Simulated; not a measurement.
`[F][GeH2][SiH3]` + `C[SiH2][O][GeH3]` → `C[SiH2][GeH2][F]` + `[SiH3][O][GeH3]` at 500 K and 1 bar (redistribution).

Isolated molecules relaxed with PBE0-D4/def2-TZVP; ΔE leaves out vibrations. CCSD(T)/CBS is the MP2 limit (def2-TZVPP, def2-QZVPP) plus CCSD(T) − MP2 in def2-TZVPP, frozen cores. For Ge outer-core shells are correlated without core-valence functions, which leaves a few kJ/mol of doubt a bond. Scalar relativity is left out up to krypton. One conformer a species, not always the lowest.

```json
{"species": "`[F][GeH2][SiH3]`", "CCSD(T)/CBS energy (Eh)": "-2468.01111", "H − E (kJ/mol)": "151.6", "S (J/(mol·K))": "380.4"}
{"species": "`C[SiH2][O][GeH3]`", "CCSD(T)/CBS energy (Eh)": "-2483.29571", "H − E (kJ/mol)": "266.1", "S (J/(mol·K))": "453.2"}
{"species": "`C[SiH2][GeH2][F]`", "CCSD(T)/CBS energy (Eh)": "-2507.28809", "H − E (kJ/mol)": "238.9", "S (J/(mol·K))": "435.2"}
{"species": "`[SiH3][O][GeH3]`", "CCSD(T)/CBS energy (Eh)": "-2444.01593", "H − E (kJ/mol)": "179.6", "S (J/(mol·K))": "400.6"}
```

H − E and S are ideal-gas, rigid-rotor, harmonic terms from PBE0-D4/def2-TZVP, for one conformer and one mirror image of each species. 1 Eh = 2625.50 kJ/mol, R = 8.31446 J/(mol·K).

Q: By hand: ΔE, ΔH, ΔS and ΔG.

A: ΔE = (-2507.28809) + (-2444.01593) − (-2468.01111) − (-2483.29571) = 0.00280 Eh = 7.4 kJ/mol. Δ(H − E) = 238.9 + 179.6 − 151.6 − 266.1 = 0.8, so ΔH = 8.2 kJ/mol. ΔS = 435.2 + 400.6 − 380.4 − 453.2 = 2.2 J/(mol·K). ΔG = 8.2 − 500 × (2.2)/1000 = 7.1 kJ/mol.

Q: By hand: the equilibrium constant, and the temperature at which ΔG would vanish if ΔH and ΔS stayed fixed.

A: log₁₀ K = −ΔG/(RT ln 10) = -0.7. ΔG = 0 at ΔH/ΔS = 3727 K, far beyond where these terms or the molecules hold.

The number of gas molecules stays the same, so ΔS is small and ΔH decides. A doubt of 5 kJ/mol in ΔE shifts log₁₀ K by 0.5 here. Other conformers and mirror images would add mixing entropy, several J/(mol·K) or more a flexible species. Modes under 60 cm⁻¹, often nearly free rotors, make the harmonic entropy too high. These are equilibria of isolated gas molecules and say nothing of rates. Largest T1 diagnostic: 0.012 (customary marks: 0.02 for closed shells, 0.045 for open ones).

Wall-clock times of runs on species here (8 to 12 atoms): PBE0-D4/def2-TZVPP single point (4 runs), 1.8 to 3.4 s each on 2 to 4 threads; MP2/def2-QZVPP single point (4 runs), 14 to 26 s each on 2 to 4 threads; PBE0-D4/def2-TZVP relaxation (4 runs), 11 to 41 s each on 2 to 4 threads; CCSD(T)/def2-TZVPP single point (4 runs), 7 s to 4 min each on 2 to 4 threads, plus one NVIDIA H100 GPU for one of the runs; PBE0-D4/def2-TZVP vibrational analysis (4 runs), 61 s to 2.5 min each on 2 to 4 threads. They ran on AMD EPYC 7R13 or Arm Neoverse V2 (where recorded). Some hosts and some GPUs were shared, and the program was a development build.
